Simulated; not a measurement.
Ionisation ladder of curium, from Cm XXIII to Cm XLIV. Each ion is in the ground configuration listed by NIST, and IE = E(next ion) - E(this ion). Method: scalar-relativistic Kohn-Sham, r2SCAN, spin-polarised, spherical densities, finite nucleus; open shells are filled with parallel spins first (spin-orbit coupling, left out, can overturn this in heavy ions); meta-GGA in the generalised Kohn-Sham scheme; Fermi nuclear charge, rms radius 5.8153 fm; computed with a radial shooting solver on a logarithmic mesh with Libxc functionals.

\begin{tabular}{lrrrrrrrr}
species & configuration & E (hartree) & IE, Delta-SCF (eV) & -e(HOMO) (eV) & HOMO & IE, NIST (eV) & kind & error (eV) \\ \hline
Cm XXIII & [Xe] 4f14 5d6 & -31032.7136 & 583.25 & 569.11 & 5d down & 580 & theory & +3.3 \\
Cm XXIV & [Xe] 4f14 5d5 & -31011.2794 & 623.94 & 609.09 & 5d up & 611 & theory & +12.9 \\
Cm XXV & [Xe] 4f14 5d4 & -30988.3500 & 654.68 & 639.70 & 5d up & 657 & theory & -2.3 \\
Cm XXVI & [Xe] 4f14 5d3 & -30964.2910 & 685.70 & 670.60 & 5d up & 689 & theory & -3.3 \\
Cm XXVII & [Xe] 4f14 5d2 & -30939.0920 & 716.95 & 701.77 & 5d up & 723 & theory & -6.1 \\
Cm XXVIII & [Xe] 4f14 5d1 & -30912.7446 & 748.19 & 733.09 & 5d up & 755 & theory & -6.8 \\
Cm XXIX & [Xe] 4f14 & -30885.2492 & 929.69 & 913.55 & 5p & 910 & theory & +19.7 \\
Cm XXX & [Kr] 4d10 4f14 5s2 5p5 & -30851.0836 & 963.18 & 947.30 & 5p down & 950 & theory & +13.2 \\
Cm XXXI & [Kr] 4d10 4f14 5s2 5p4 & -30815.6874 & 996.07 & 980.51 & 5p down & 990 & theory & +6.1 \\
Cm XXXII & [Kr] 4d10 4f14 5s2 5p3 & -30779.0825 & 1042.4 & 1025.8 & 5p up & 1030 & theory & +12.4 \\
Cm XXXIII & [Kr] 4d10 4f14 5s2 5p2 & -30740.7756 & 1076.8 & 1060.5 & 5p up & 1140 & theory & -63.2 \\
Cm XXXIV & [Kr] 4d10 4f14 5s2 5p1 & -30701.2030 & 1110.6 & 1094.7 & 5p up & 1180 & theory & -69.4 \\
Cm XXXV & [Kr] 4d10 4f14 5s2 & -30660.3902 & 1297.5 & 1280.6 & 5s & 1300 & theory & -2.5 \\
Cm XXXVI & [Kr] 4d10 4f14 5s1 & -30612.7079 & 1339.7 & 1322.6 & 5s up & 1340 & theory & -0.3 \\
Cm XXXVII & [Kr] 4d10 4f14 & -30563.4758 & 1594.6 & 1561.5 & 4f & 1480 & theory & +114.6 \\
Cm XXXVIII & [Kr] 4d10 4f13 & -30504.8771 & 1662.6 & 1629.0 & 4f down & 1560 & theory & +102.6 \\
Cm XXXIX & [Kr] 4d10 4f12 & -30443.7794 & 1731.5 & 1697.5 & 4f down & 1650 & theory & +81.5 \\
Cm XL & [Kr] 4d10 4f11 & -30380.1485 & 1801.3 & 1767.0 & 4f down & 1730 & theory & +71.3 \\
Cm XLI & [Kr] 4d10 4f10 & -30313.9513 & 1872.0 & 1837.3 & 4f down & 1810 & theory & +62.0 \\
Cm XLII & [Kr] 4d10 4f9 & -30245.1560 & 1943.5 & 1908.4 & 4f down & 1890 & theory & +53.5 \\
Cm XLIII & [Kr] 4d10 4f8 & -30173.7321 & 2015.9 & 1980.4 & 4f down & 1980 & theory & +35.9 \\
Cm XLIV & [Kr] 4d10 4f7 & -30099.6505 & 2113.6 & 2077.0 & 4f up & 2060 & theory & +53.6 \\
\end{tabular}

Reference values: NIST Atomic Spectra Database (exp. = measured, semi-emp. = semi-empirical, theory = theoretical value adopted there). The ionisation energy per charge of the ion left behind rises most, in proportion, at Cm XXIX ([Xe] 4f14), from 26.721 to 32.058 eV. Open shells are spherical and high-spin; term and fine-structure splittings are not resolved. Spin-orbit splitting is averaged out at the scalar-relativistic level.

Timing: 23 timed runs behind this took 0.18 to 0.26 s of wall time each (median 0.25 s), on one thread (processor not recorded).
